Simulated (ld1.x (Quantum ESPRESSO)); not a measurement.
# Configuration tests for neptunium (Np) (PAW)

| Item | Value |
| --- | --- |
| Element | neptunium (Np) |
| Generator | ld1.x (Quantum ESPRESSO) 7.5 |
| Type | PAW |
| Functional | PBE |
| Relativity | scalar-relativistic |
| Frozen core | [Xe] 4f14 5d10 |
| Valence charge | 15 |
| Reference configuration | 5f4 6s2 6p6 6d1 7s2 7p0 |
| Partial waves | 6s (bound): rcut 2.25, rcutus 3.00 bohr; 7s (bound): rcut 2.25, rcutus 3.00 bohr; 6p (bound): rcut 2.30, rcutus 2.45 bohr; 7p (bound, empty): rcut 2.30, rcutus 2.45 bohr; 6d (bound): rcut 3.85, rcutus 4.10 bohr; 6d channel at 2.5 Ry: rcut 3.85, rcutus 4.10 bohr; 5f (bound): rcut 1.00, rcutus 1.20 bohr; 5f channel at 0.05 Ry: rcut 1.00, rcutus 1.20 bohr |
| Local potential | all-electron potential smoothed inside 2.00 bohr (lloc = -1) |
| Core correction | Bessel-smoothed model core inside 1.00 bohr |
| Augmentation charge | PSQ, inside the norm-conserving radii |

Energies are relative to the spin-unpolarised reference configuration 5f4 6s2 6p6 6d1 7s2 7p0; without spin polarisation the order of configurations can differ from experiment. Not all tests gave a result: test run stopped at test 4 of 7 (negative rho).

```
  valence configuration  charge  ΔE all-electron (eV)  error AE − PS (meV)
5f4 6s2 6p6 6d1 7s1 7p0      +1                 6.817                 -1.9
5f4 6s2 6p6 6d1 7s0 7p0      +2                19.071                 +0.8
5f4 6s2 6p6 6d0 7s0 7p0      +3                37.419                  -11
```

Levels in the configuration 5f4 6s2 6p6 6d0 7s0 7p0:

```json
{"level": "5f", "all-electron (eV)": "-27.069", "pseudo (eV)": "-27.027"}
{"level": "6s", "all-electron (eV)": "-72.961", "pseudo (eV)": "-72.937"}
{"level": "6p", "all-electron (eV)": "-46.654", "pseudo (eV)": "-46.642"}
```

The calculation behind this took 3.1 s on one thread (processor not recorded).
